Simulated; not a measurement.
Reactions of C$_{3}$H$_{10}$O$_{2}$Si (`CCO[SiH2]OC`).

Calculated with an electronic-structure code (gas phase, PBE0-D4/def2-TZVP geometries, no zero-point term in ΔE). CBS: MP2 limit from def2 TZ/QZ plus the TZ coupled-cluster correction, frozen cores. This one scheme is used for every species. DFT in def2-TZVPP. B3LYP here is the variant with VWN-RPA as its local correlation; programs differ in this. def2 core potentials past Kr. For In, Se outer-core shells are correlated without core-valence functions, which leaves a few kJ/mol of doubt a bond. Scalar relativity is left out up to krypton. One conformer a species, not always the lowest. Close contacts that the SMILES don't draw, and that count in the energies: In···O 2.47 Å in `CO[SiH2][CH](F)[InH2]`.

| reaction | r2SCAN-D4 (kJ/mol) | ωB97M-V (kJ/mol) | B3LYP-D4 (kJ/mol) | PBE-D4 (kJ/mol) | CCSD(T)/CBS(def2) (kJ/mol) |
| --- | --- | --- | --- | --- | --- |
| `CCO[SiH2]OC` + `B[SiH2]C` → `CCO[SiH2]C` + `B[SiH2]OC` | 19 | 20 | 19 | 19 | 20 |
| `CCO[SiH2]OC` + `N[SiH2]F` → `CO[SiH2]N[SiH2]F` + ethanol | 44 | 44 | 46 | 40 | 43 |
| `CCO[SiH2]OC` + H₂Se → `CO[SiH2][SeH]` + ethanol | 48 | 52 | 54 | 38 | 49 |
| `CCO[SiH2]OC` + `C[CH](F)[InH2]` → `CO[SiH2][CH](F)[InH2]` + `CCOC` | 131 | 131 | 134 | 122 | 130 |
| `CCO[SiH2]OC` + H₂ → `CO[SiH3]` + ethanol | 99 | 97 | 98 | 90 | 98 |
| `CCO[SiH2]OC` + fluoromethane → `CO[SiH2]CF` + ethanol | 129 | 129 | 132 | 118 | 132 |
| `CCO[SiH2]OC` + `Cl[SiH2]S[SiH2]Cl` → `CO[SiH2]S[SiH2]Cl` + `CCO[SiH2]Cl` | -1 | 0 | -1 | 0 | 0 |
| `CCO[SiH2]OC` + `N=C(O)F` → `C/N=C(/O)F` + `CO[SiH2]OC` | 43 | 44 | 39 | 40 | 43 |
| `CCO[SiH2]OC` + `[CH3][InH][Cl]` → `CO[SiH3]` + `CC[O][In]([CH3])[Cl]` | 80 | 87 | 81 | 72 | 74 |
| `CCO[SiH2]OC` + `SB(Cl)Cl` → `CSB(Cl)Cl` + `CO[SiH2]OC` | 15 | 17 | 14 | 12 | 16 |

Largest T1 diagnostic: 0.014, for `CC[O][In]([CH3])[Cl]`.

Wall times of runs on species here (2 to 16 atoms): PBE-D4/def2-TZVPP single point (26 runs), 0.1 to 10 s each on 2 to 4 threads, plus one NVIDIA H100 GPU for 6 of the runs; PBE0-D4/def2-TZVP vibrational analysis (20 runs), 0.15 s to 5.2 min each on 2 to 4 threads, plus one NVIDIA H100 GPU for 2 of the runs. They ran on various AMD EPYC, Arm Neoverse and Intel Xeon processors (where recorded). Some hosts and some GPUs were shared, so the times are rough. The program was a development build.
